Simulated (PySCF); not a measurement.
PySCF input file for C₄H₇FO, SMILES F[C@]1(OCC1)C, PBE/def2-TZVP. Geometry: r2SCAN-D4/def2-SVP. The structure was generated by enumeration; whether it is a known compound was not checked.

```python
import numpy as np
from pyscf import gto, scf, dft, lo
from pyscf.data import radii
from pyscf.prop.polarizability import rks as pol

mol = gto.M(
    atom='''
    C     1.71097759   -0.50273486    0.17115206
    C     0.34810357    0.12264440    0.07001101
    F     0.45057264    1.43541146    0.50826342
    C    -0.49413705    0.04120575   -1.21209263
    C    -1.56044563   -0.55919216   -0.28582907
    O    -0.63483698   -0.55466568    0.82396310
    H     2.02721173   -0.48925370    1.22491392
    H     2.43839816    0.06641805   -0.42604662
    H     1.68242067   -1.54434656   -0.17770311
    H    -0.71456818    1.02086447   -1.65705603
    H    -0.09900769   -0.64433335   -1.97501376
    H    -1.89827304   -1.58139592   -0.52450610
    H    -2.43963045    0.07913050   -0.09011204
    ''',
    basis='def2-TZVP',
    charge=0,
    spin=0,
    max_memory=1600,
    verbose=4,
)
mf = dft.RKS(mol, xc='pbe').density_fit(auxbasis='def2-universal-jkfit')
mf.grids.level = 3
mf.conv_tol = 1e-10
mf.max_cycle = 100
mf.kernel()
mf.analyze()

# [left out here: the lines that compute and print the populations, bond orders and multipoles]
```

Log of the run:

```
[...]
MO #191 energy= 4.40920957853805   occ= 0
MO #192 energy= 4.47780447006453   occ= 0
MO #193 energy= 4.57552267730528   occ= 0
MO #194 energy= 4.68162937622777   occ= 0
MO #195 energy= 4.70182772130609   occ= 0
MO #196 energy= 4.78509175790065   occ= 0
MO #197 energy= 4.82519474795824   occ= 0
MO #198 energy= 5.22806910983745   occ= 0
MO #199 energy= 5.37455013185398   occ= 0
MO #200 energy= 5.48453724151974   occ= 0
MO #201 energy= 5.52376374151664   occ= 0
MO #202 energy= 5.56240721685991   occ= 0
MO #203 energy= 5.74897274661246   occ= 0
MO #204 energy= 5.90920477819114   occ= 0
MO #205 energy= 6.06014459406074   occ= 0
MO #206 energy= 6.6161559607672    occ= 0
MO #207 energy= 6.65417790805286   occ= 0
MO #208 energy= 6.65714876960115   occ= 0
MO #209 energy= 6.75527646632675   occ= 0
MO #210 energy= 6.76728457124977   occ= 0
MO #211 energy= 6.86896739178809   occ= 0
MO #212 energy= 6.92021903736816   occ= 0
MO #213 energy= 7.00883055646103   occ= 0
MO #214 energy= 7.07853440623162   occ= 0
MO #215 energy= 7.1310052025711    occ= 0
MO #216 energy= 7.15896446134136   occ= 0
MO #217 energy= 7.22966282161769   occ= 0
MO #218 energy= 8.25803721871984   occ= 0
MO #219 energy= 8.31121182170881   occ= 0
MO #220 energy= 8.68113054958051   occ= 0
MO #221 energy= 8.7577744504634    occ= 0
MO #222 energy= 8.86110386821506   occ= 0
MO #223 energy= 22.0240840115412   occ= 0
MO #224 energy= 22.0604348552923   occ= 0
MO #225 energy= 22.1778124978764   occ= 0
MO #226 energy= 22.4259239104634   occ= 0
MO #227 energy= 43.7962639609278   occ= 0
MO #228 energy= 56.8519095995237   occ= 0
 ** Mulliken pop on meta-lowdin orthogonal AOs  **
 ** Mulliken pop  **
pop of  0 C 1s            1.99985
pop of  0 C 2s            1.03895
pop of  0 C 3s            0.00264
pop of  0 C 4s            0.00131
pop of  0 C 5s            0.00005
pop of  0 C 2px           1.05135
pop of  0 C 2py           1.11419
pop of  0 C 2pz           1.14410
pop of  0 C 3px           0.00384
pop of  0 C 3py           0.00409
pop of  0 C 3pz           0.00241
pop of  0 C 4px           0.00060
pop of  0 C 4py           0.00031
pop of  0 C 4pz           0.00038
pop of  0 C 3dxy          0.00119
pop of  0 C 3dyz          0.00089
pop of  0 C 3dz^2         0.00114
pop of  0 C 3dxz          0.00053
pop of  0 C 3dx2-y2       0.00121
pop of  0 C 4dxy          0.00025
pop of  0 C 4dyz          0.00011
pop of  0 C 4dz^2         0.00019
pop of  0 C 4dxz          0.00032
pop of  0 C 4dx2-y2       0.00035
pop of  0 C 4f-3          0.00084
pop of  0 C 4f-2          0.00015
pop of  0 C 4f-1          0.00004
pop of  0 C 4f+0          0.00074
pop of  0 C 4f+1          0.00047
pop of  0 C 4f+2          0.00011
pop of  0 C 4f+3          0.00008
pop of  1 C 1s            1.99987
pop of  1 C 2s            0.93888
pop of  1 C 3s            0.00609
pop of  1 C 4s            0.00026
pop of  1 C 5s            0.00007
pop of  1 C 2px           0.93321
pop of  1 C 2py           0.71331
pop of  1 C 2pz           0.89171
pop of  1 C 3px           0.00500
pop of  1 C 3py           0.00980
pop of  1 C 3pz           0.00734
pop of  1 C 4px           0.00037
pop of  1 C 4py           0.00045
pop of  1 C 4pz           0.00022
pop of  1 C 3dxy          0.00423
pop of  1 C 3dyz          0.00276
pop of  1 C 3dz^2         0.00275
pop of  1 C 3dxz          0.00219
pop of  1 C 3dx2-y2       0.00395
pop of  1 C 4dxy          0.00021
pop of  1 C 4dyz          0.00030
pop of  1 C 4dz^2         0.00026
pop of  1 C 4dxz          0.00046
pop of  1 C 4dx2-y2       0.00045
pop of  1 C 4f-3          0.00071
pop of  1 C 4f-2          0.00013
pop of  1 C 4f-1          0.00020
pop of  1 C 4f+0          0.00028
pop of  1 C 4f+1          0.00036
pop of  1 C 4f+2          0.00019
pop of  1 C 4f+3          0.00044
pop of  2 F 1s            1.99995
pop of  2 F 2s            1.85792
pop of  2 F 3s            0.00460
pop of  2 F 4s            0.00069
pop of  2 F 5s            0.00005
pop of  2 F 2px           1.95167
pop of  2 F 2py           1.58243
pop of  2 F 2pz           1.90035
pop of  2 F 3px           0.00392
pop of  2 F 3py           0.00135
pop of  2 F 3pz           0.00286
pop of  2 F 4px           0.00011
pop of  2 F 4py           0.00020
pop of  2 F 4pz           0.00009
pop of  2 F 3dxy          0.00101
pop of  2 F 3dyz          0.00165
pop of  2 F 3dz^2         0.00080
pop of  2 F 3dxz          0.00019
pop of  2 F 3dx2-y2       0.00215
pop of  2 F 4dxy          0.00012
pop of  2 F 4dyz          0.00019
pop of  2 F 4dz^2         0.00009
pop of  2 F 4dxz          0.00003
pop of  2 F 4dx2-y2       0.00024
pop of  2 F 4f-3          0.00008
pop of  2 F 4f-2          0.00002
pop of  2 F 4f-1          0.00005
pop of  2 F 4f+0          0.00003
pop of  2 F 4f+1          0.00000
pop of  2 F 4f+2          0.00007
pop of  2 F 4f+3          0.00004
pop of  3 C 1s            1.99985
pop of  3 C 2s            1.03366
pop of  3 C 3s            0.00254
pop of  3 C 4s            0.00084
pop of  3 C 5s            0.00004
pop of  3 C 2px           1.03296
pop of  3 C 2py           1.12487
pop of  3 C 2pz           1.05041
pop of  3 C 3px           0.00262
pop of  3 C 3py           0.00265
pop of  3 C 3pz           0.00375
pop of  3 C 4px           0.00039
pop of  3 C 4py           0.00036
pop of  3 C 4pz           0.00064
pop of  3 C 3dxy          0.00095
pop of  3 C 3dyz          0.00124
pop of  3 C 3dz^2         0.00176
pop of  3 C 3dxz          0.00102
pop of  3 C 3dx2-y2       0.00088
pop of  3 C 4dxy          0.00025
pop of  3 C 4dyz          0.00052
pop of  3 C 4dz^2         0.00021
pop of  3 C 4dxz          0.00021
pop of  3 C 4dx2-y2       0.00025
pop of  3 C 4f-3          0.00019
pop of  3 C 4f-2          0.00050
pop of  3 C 4f-1          0.00028
pop of  3 C 4f+0          0.00022
pop of  3 C 4f+1          0.00021
pop of  3 C 4f+2          0.00071
pop of  3 C 4f+3          0.00010
pop of  4 C 1s            1.99986
pop of  4 C 2s            1.01784
pop of  4 C 3s            0.00401
pop of  4 C 4s            0.00073
pop of  4 C 5s            0.00005
pop of  4 C 2px           0.98387
pop of  4 C 2py           1.12810
pop of  4 C 2pz           0.84440
pop of  4 C 3px           0.00447
pop of  4 C 3py           0.00411
pop of  4 C 3pz           0.00552
pop of  4 C 4px           0.00039
pop of  4 C 4py           0.00062
pop of  4 C 4pz           0.00024
pop of  4 C 3dxy          0.00246
pop of  4 C 3dyz          0.00231
pop of  4 C 3dz^2         0.00220
pop of  4 C 3dxz          0.00170
pop of  4 C 3dx2-y2       0.00202
pop of  4 C 4dxy          0.00028
pop of  4 C 4dyz          0.00018
pop of  4 C 4dz^2         0.00035
pop of  4 C 4dxz          0.00014
pop of  4 C 4dx2-y2       0.00027
pop of  4 C 4f-3          0.00069
pop of  4 C 4f-2          0.00027
pop of  4 C 4f-1          0.00007
pop of  4 C 4f+0          0.00007
pop of  4 C 4f+1          0.00051
pop of  4 C 4f+2          0.00016
pop of  4 C 4f+3          0.00037
pop of  5 O 1s            1.99993
pop of  5 O 2s            1.67873
pop of  5 O 3s            0.00485
pop of  5 O 4s            0.00066
pop of  5 O 5s            0.00005
pop of  5 O 2px           1.33413
pop of  5 O 2py           1.75181
pop of  5 O 2pz           1.58534
pop of  5 O 3px           0.00520
pop of  5 O 3py           0.00531
pop of  5 O 3pz           0.00319
pop of  5 O 4px           0.00013
pop of  5 O 4py           0.00020
pop of  5 O 4pz           0.00018
pop of  5 O 3dxy          0.00101
pop of  5 O 3dyz          0.00326
pop of  5 O 3dz^2         0.00324
pop of  5 O 3dxz          0.00312
pop of  5 O 3dx2-y2       0.00069
pop of  5 O 4dxy          0.00010
pop of  5 O 4dyz          0.00027
pop of  5 O 4dz^2         0.00025
pop of  5 O 4dxz          0.00011
pop of  5 O 4dx2-y2       0.00010
pop of  5 O 4f-3          0.00012
pop of  5 O 4f-2          0.00011
pop of  5 O 4f-1          0.00006
pop of  5 O 4f+0          0.00005
pop of  5 O 4f+1          0.00005
pop of  5 O 4f+2          0.00013
pop of  5 O 4f+3          0.00010
pop of  6 H 1s            0.85634
pop of  6 H 2s            0.00507
pop of  6 H 3s            0.00268
pop of  6 H 2px           0.00011
pop of  6 H 2py           0.00003
pop of  6 H 2pz           0.00053
pop of  7 H 1s            0.86322
pop of  7 H 2s            0.00418
pop of  7 H 3s            0.00251
pop of  7 H 2px           0.00036
pop of  7 H 2py           0.00020
pop of  7 H 2pz           0.00018
pop of  8 H 1s            0.86642
pop of  8 H 2s            0.00396
pop of  8 H 3s            0.00245
pop of  8 H 2px           0.00006
pop of  8 H 2py           0.00062
pop of  8 H 2pz           0.00008
pop of  9 H 1s            0.86128
pop of  9 H 2s            0.00471
pop of  9 H 3s            0.00269
pop of  9 H 2px           0.00012
pop of  9 H 2py           0.00052
pop of  9 H 2pz           0.00017
pop of  10 H 1s           0.87062
pop of  10 H 2s           0.00380
pop of  10 H 3s           0.00247
pop of  10 H 2px          0.00019
pop of  10 H 2py          0.00026
pop of  10 H 2pz          0.00039
pop of  11 H 1s           0.87977
pop of  11 H 2s           0.00463
pop of  11 H 3s           0.00271
pop of  11 H 2px          0.00015
pop of  11 H 2py          0.00070
pop of  11 H 2pz          0.00019
pop of  12 H 1s           0.87912
pop of  12 H 2s           0.00479
pop of  12 H 3s           0.00278
pop of  12 H 2px          0.00047
pop of  12 H 2py          0.00034
pop of  12 H 2pz          0.00028
 [note: PySCF takes these on meta-Lowdin orbitals]
 ** Mulliken atomic charges  **
charge of    0C =     -0.37268
charge of    1C =      0.47356
charge of    2F =     -0.31295
charge of    3C =     -0.26507
charge of    4C =     -0.00825
charge of    5O =     -0.38246
charge of    6H =      0.13524
charge of    7H =      0.12934
charge of    8H =      0.12641
charge of    9H =      0.13052
charge of   10H =      0.12227
charge of   11H =      0.11184
charge of   12H =      0.11222
Dipole moment(X, Y, Z, Debye): -0.03080, -1.11370, -2.14231
Mulliken charges [-0.357   0.2828 -0.1877 -0.2368 -0.033  -0.2368  0.1281  0.1218  0.1123
  0.1158  0.108   0.0924  0.0902] spin [0. 0. 0. 0. 0. 0. 0. 0. 0. 0. 0. 0. 0.]
lowdin charges [-0.2729 -0.5121  0.1419 -0.2111 -0.2796  0.2129  0.1382  0.1339  0.1328
  0.1393  0.1377  0.1184  0.1205] spin [0. 0. 0. 0. 0. 0. 0. 0. 0. 0. 0. 0. 0.]
meta_lowdin charges [-0.3727  0.4736 -0.3129 -0.2651 -0.0082 -0.3825  0.1352  0.1293  0.1264
  0.1305  0.1223  0.1118  0.1122] spin [0. 0. 0. 0. 0. 0. 0. 0. 0. 0. 0. 0. 0.]
IAO charges [-0.4576  0.4841 -0.3237 -0.3232 -0.0576 -0.3979  0.1663  0.1587  0.1554
  0.161   0.1511  0.1416  0.1419] spin [0. 0. 0. 0. 0. 0. 0. 0. 0. 0. 0. 0. 0.]
bond order C1-C2: Mayer 0.983, Wiberg (Lowdin) 1.259
bond order C1-F3: Mayer -0.018, Wiberg (Lowdin) 0.121
bond order C2-F3: Mayer 1.094, Wiberg (Lowdin) 1.616
bond order C1-C4: Mayer 0.008, Wiberg (Lowdin) 0.117
bond order C2-C4: Mayer 0.983, Wiberg (Lowdin) 1.108
bond order C2-C5: Mayer 0.026, Wiberg (Lowdin) 0.347
bond order C4-C5: Mayer 1.062, Wiberg (Lowdin) 1.204
bond order C1-O6: Mayer -0.008, Wiberg (Lowdin) 0.116
bond order C2-O6: Mayer 1.122, Wiberg (Lowdin) 1.456
bond order C4-O6: Mayer -0.044, Wiberg (Lowdin) 0.201
bond order C5-O6: Mayer 1.031, Wiberg (Lowdin) 1.385
bond order C1-H7: Mayer 0.963, Wiberg (Lowdin) 0.884
bond order C1-H8: Mayer 0.962, Wiberg (Lowdin) 0.890
bond order C1-H9: Mayer 0.952, Wiberg (Lowdin) 0.890
bond order C4-H10: Mayer 0.947, Wiberg (Lowdin) 0.864
bond order C4-H11: Mayer 0.942, Wiberg (Lowdin) 0.861
bond order C5-H12: Mayer 0.937, Wiberg (Lowdin) 0.898
bond order C5-H13: Mayer 0.936, Wiberg (Lowdin) 0.894
dipole / D [-0.0308 -1.1137 -2.1423] traceless quadrupole (Buckingham) / D A [[ 4.2987 -1.2583  1.9284]
 [-1.2583 -2.7255  0.2101]
 [ 1.9284  0.2101 -1.5732]]
ESP charges [-0.7784  0.8503 -0.303  -0.506   0.1808 -0.4474  0.2152  0.1899  0.2041
  0.1484  0.1468  0.0511  0.0482]
Isotropic polarizability 52.2578789584
Polarizability anisotropy 10.3273890927
 [note: both in bohr^3. PySCF takes this anisotropy from the diagonal elements alone, in the input's axes; the off-diagonal ones (xy 1.57, xz 2.29, yz -0.03) are left out, so the rotationally invariant anisotropy is larger]
```

Self-consistency was reached.

Cost: roughly 90 core-seconds.
